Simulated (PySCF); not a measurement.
What the low excited states add to the polarisability

Compound: C3H8Ge.
Cartesian coordinates in Å at the PBE0-D3(BJ)/def2-SVP level; atoms count from 1:
```xyz
12
C3H8Ge angstrom
C     -0.9495    0.3506    0.4248
C     -0.7071   -0.8815   -0.4806
Ge     1.2352   -0.5722   -0.2580
C      0.3812    1.1291    0.2847
H     -1.0700    0.0182    1.4691
H     -1.8521    0.9346    0.1744
H     -0.9988   -0.6891   -1.5251
H     -1.1692   -1.8245   -0.1571
H      1.8815   -1.3617    0.8986
H      2.1633   -0.6058   -1.4899
H      0.7249    1.6742    1.1746
H      0.3629    1.8265   -0.5676
```

Theory: PySCF 2.14.0, density-fitted response routines, TDDFT wB97X-D/def2-SVPD, vertical, gas phase, core orbitals frozen in the response. The wB97X-D/def2-SVPD calculation is non-relativistic and has no spin–orbit coupling, an omission that weighs most on germanium.

Excitation energies and transition dipoles (atomic units, axes of the coordinates) of those of the lowest 10 singlets that add 0.02 au or more to the mean polarisability:

| state | ΔE (hartree) | μx | μy | μz |
| --- | --- | --- | --- | --- |
| S1 | 0.2600 | -0.165 | -0.308 | -0.117 |
| S2 | 0.2713 | -0.606 | 0.309 | 0.050 |
| S4 | 0.2820 | -0.546 | 0.248 | 0.124 |
| S5 | 0.2956 | -0.347 | -0.650 | -0.246 |
| S6 | 0.2973 | 0.047 | 0.087 | 0.033 |
| S7 | 0.2986 | -0.795 | 0.419 | 0.020 |
| S8 | 0.3118 | -0.073 | -0.139 | -0.055 |
| S9 | 0.3143 | 0.376 | -0.088 | -0.300 |
| S10 | 0.3188 | 0.034 | 0.268 | -0.752 |

**Question.** What does each state add to αxx, αyy and αzz, and how do the sums compare with the full static tensor?

**Answer.** Each state adds 2 μα² / ΔE.

```json
{"state": "S1", "αxx (au)": "0.21", "αyy (au)": "0.73", "αzz (au)": "0.10"}
{"state": "S2", "αxx (au)": "2.71", "αyy (au)": "0.70", "αzz (au)": "0.02"}
{"state": "S4", "αxx (au)": "2.11", "αyy (au)": "0.44", "αzz (au)": "0.11"}
{"state": "S5", "αxx (au)": "0.81", "αyy (au)": "2.85", "αzz (au)": "0.41"}
{"state": "S6", "αxx (au)": "0.01", "αyy (au)": "0.05", "αzz (au)": "0.01"}
{"state": "S7", "αxx (au)": "4.23", "αyy (au)": "1.18", "αzz (au)": "0.00"}
{"state": "S8", "αxx (au)": "0.03", "αyy (au)": "0.12", "αzz (au)": "0.02"}
{"state": "S9", "αxx (au)": "0.90", "αyy (au)": "0.05", "αzz (au)": "0.57"}
{"state": "S10", "αxx (au)": "0.01", "αyy (au)": "0.45", "αzz (au)": "3.55"}
{"state": "all 10 states", "αxx (au)": "11.0", "αyy (au)": "6.6", "αzz (au)": "4.8"}
{"state": "full response", "αxx (au)": "73.8", "αyy (au)": "64.6", "αzz (au)": "60.1"}
{"state": "share (%)", "αxx (au)": "15", "αyy (au)": "10", "αzz (au)": "8"}
```

The rest comes from the higher roots of the same response equations.

**Question.** Give the full tensor and its principal values.

**Answer.** In au, rows and columns x, y, z:
```
x   73.8 -4.9 -2.6
y   -4.9 64.6  2.5
z   -2.6  2.5 60.1
```
Principal values 59.0, 62.9 and 76.6 au; mean 66.2 au (9.80 Å³).

**Question.** By how much does the contribution of these states grow at 632.8 nm?

**Answer.** With ω = 0.0720 hartree each state's term in the mean polarisability goes from f / ΔE² to f / (ΔE² − ω²), f = (2/3) ΔE |μ|²; the sum over all 10 states goes from 7.48 to 7.96 au, a rise of 0.48 au.

Time and hardware: the TDDFT wB97X-D/def2-SVPD run behind this (12 atoms in its input) took 73 s of wall time on one thread of Arm Neoverse V2, with a peak memory of 0.7 GiB. The host was shared with other jobs, which can slow a run.
